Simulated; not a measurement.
Reaction (ligand exchange at a B–C bond): `BC(O)CO` + `N=C=N` → `BN=C=N` + `OCCO`

Isolated molecules relaxed with PBE0-D4/def2-TZVP; ΔE leaves out vibrations. CCSD(T)/CBS adds triple-zeta CCSD(T) − MP2 to the extrapolated MP2 energy (def2 sets, frozen cores). This one scheme is used for every species. DFT in def2-TZVPP. Each species was taken in one conformer, which may not be the lowest. Close contacts that the SMILES don't draw, and that count in the energies: O···B 1.68 Å in `BC(O)CO`.

`BC(O)CO`:

Cartesian coordinates in Å:
```
B 1.402 -0.268 0.735
C 0.141 -0.490 -0.143
O -0.170 -0.117 1.294
C -0.431 0.547 -1.047
O -1.837 0.491 -1.168
H 1.930 0.804 0.745
H 1.930 -1.217 1.241
H -0.241 -1.489 -0.344
H -0.393 -0.918 1.781
H -0.094 1.540 -0.726
H -0.025 0.372 -2.048
H -2.213 0.746 -0.321
```

`N=C=N`:

Cartesian coordinates in Å:
```
N -0.189 -0.657 -1.033
C 0.102 0.068 -0.101
N 0.513 0.874 0.713
H -1.161 -0.851 -1.229
H 0.734 0.566 1.650
```

`BN=C=N`:

```xyz
7

B     0.651    0.782   -1.196
N    -0.013    0.081   -0.201
C    -0.534   -0.519    0.694
N    -1.187   -1.143    1.514
H     1.763    1.171   -0.990
H     0.093    0.980   -2.235
H    -0.774   -1.351    2.414
```

`OCCO`:

```xyz
10

O     1.015    0.961    0.973
C     0.670    0.477   -0.300
C    -0.203   -0.753   -0.202
O    -1.369   -0.483    0.559
H     0.217    0.903    1.510
H     0.147    1.251   -0.888
H     1.598    0.238   -0.827
H     0.327   -1.540    0.339
H    -0.452   -1.131   -1.202
H    -1.950    0.077    0.037
```

```
             level  ΔE (kJ/mol)  difference from CCSD(T)/CBS
           PBE0-D4       -110.1                         -1.7
           ωB97X-V       -107.6                          0.8
            B2PLYP       -118.4                        -10.0
               PBE       -107.4                          1.0
            r2SCAN       -109.6                         -1.2
    MP2/def2-TZVPP       -107.4                          1.0
   CCSD/def2-TZVPP       -112.0                         -3.6
SCS-MP2/def2-QZVPP       -112.9                         -4.5
      HF/CBS(def2)       -146.6                        -38.2
    CCSD/CBS(def2)       -113.5                         -5.1
       CCSD(T)/CBS       -108.4                            0
```

Largest T1 diagnostic among the species: 0.017.

The D4 term adds +3.1 kJ/mol with B3LYP and +1.7 kJ/mol with PBE0; it sums over pairs of atoms, weighted by their polarisabilities, and B3LYP, whose exchange is more repulsive, gets the larger term. From PBE to PBE0 (25 % exact exchange), in def2-TZVPP and without D4, ΔE moves by −4.4 kJ/mol.

CCSD(T)/CBS has its own doubt, a few kJ/mol and more with outer-core shells, so smaller differences from it don't rank the levels.

B3LYP here is the variant with VWN-RPA as its local correlation; programs differ in this.

Wall times of runs on species here (5 to 12 atoms): PBE0-D4/def2-TZVPP single point (4 runs), 0.8 to 2.9 s each on 2 to 4 threads; wB97X-V/def2-TZVPP single point (4 runs), 2.2 to 7 s each on 2 to 4 threads; MP2/def2-QZVPP single point (2 runs), 8 to 19 s each on 2 to 4 threads; PBE0-D4/def2-TZVP relaxation (4 runs), 9 to 28 s each on 2 to 4 threads; CCSD(T)/def2-QZVPP single point (2 runs), 20 to 23 s each on 2 to 4 threads, plus one NVIDIA H100 GPU for one of the runs; PBE0-D4/def2-TZVP vibrational analysis (3 runs), 10 s to 1.9 min each on 2 to 4 threads. They ran on various AMD EPYC and Arm Neoverse processors. The hosts and some GPUs were shared with other jobs. The program was a development build.
